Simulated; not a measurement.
Total energies of Cu2(guanMe)2 (C10H24Cu2N6) from the program at PBE0-D4/def2-TZVP, gas phase (1 Eh = 27.2114 eV = 2625.5 kJ/mol). The reference geometry is relaxed at r2SCAN-D4/def2-SVP.

| state | geometry | energy (Eh) |
| --- | --- | --- |
| charge 0 singlet | reference | -4004.11739 |
| charge 1 doublet | reference | -4003.88763 |
| charge -1 doublet | reference | -4004.06814 |
| charge -1 doublet | relaxed at r2SCAN-D4/def2-SVP | -4004.07223 |
| free Cu atom (doublet) | – | -1640.24417 |
| free N atom (quartet) | – | -54.54382 |
| free C atom (triplet) | – | -37.80537 |
| free H atom (doublet) | – | -0.50104 |

Single mean-field runs in def2-TZVP are fitted with def2-universal-jkfit.

Question: Work out the vertical ionisation energy to the doublet.

Answer: E(charge 1 doublet) − E(charge 0 singlet) = -4003.88763 − (-4004.11739) = 0.22976 Eh = 6.25 eV. For comparison, −ε of the highest occupied level is 4.87 eV at this level, 1.38 eV less.

Question: Work out the vertical electron affinity, to the doublet.

Answer: E(charge 0 singlet) − E(charge -1 doublet) = -4004.11739 − (-4004.06814) = -0.04925 Eh = -1.34 eV; negative, so the extra electron isn't bound. The basis lacks diffuse functions, which makes affinities too small.

Question: Give the fundamental gap IE − EA, the Mulliken electronegativity (IE + EA)/2 and the hardness (IE − EA)/2.

Answer: From the values in Eh: IE − EA = 0.22976 − (-0.04925) = 0.27901 Eh = 7.59 eV; (IE + EA)/2 = 2.46 eV; (IE − EA)/2 = 3.80 eV. The HOMO–LUMO gap of the same run is 5.32 eV, 2.27 eV smaller than the fundamental gap.

Question: How much does the charge -1 doublet relax, and what is the adiabatic electron affinity?

Answer: Relaxation: -4004.06814 − (-4004.07223) = 0.00409 Eh = 0.11 eV. Adiabatic electron affinity: -0.04516 Eh = -1.23 eV, without zero-point energy. 

Question: What is the binding energy per atom against free atoms?

Answer: Atoms: 2 × (-1640.24417) + 6 × (-54.54382) + 10 × (-37.80537) + 24 × (-0.50104) = -3997.82992 Eh. Binding: -3997.82992 − (-4004.11739) = 6.28747 Eh = 171.09 eV, or 4.07 eV for each of 42 atoms (no zero-point energy, no counterpoise term).

At PBE0-D4/def2-TZVP the highest occupied level of the charge -1 doublet lies above zero (up to 2.30 eV). By energy differences it is unbound by 1.34 eV (vertical, against the charge 0 singlet, at PBE0-D4/def2-TZVP) and held by the finite basis. At PBE0-D4/def2-TZVP the highest occupied level of the relaxed charge -1 doublet lies above zero (up to 2.08 eV). By energy differences it is unbound by 1.23 eV (each at its own geometry, against the charge 0 singlet, at PBE0-D4/def2-TZVP) and held by the finite basis.

Time and hardware: 4 timed runs behind this (PBE0-D4/def2-TZVP single point; inputs of 42 atoms) needed 6.5 to 18 s of wall time each, on one NVIDIA H100 GPU, with 2 threads of AMD EPYC 7R13. Launch command: `dft run in.yaml --threads 2 --pin off --events-out ev --progress --plain --max-ram 31744MiB --backend cuda --devices 0, --max-vram 18GiB`. The hosts and some GPUs were shared, and the program was a development build.
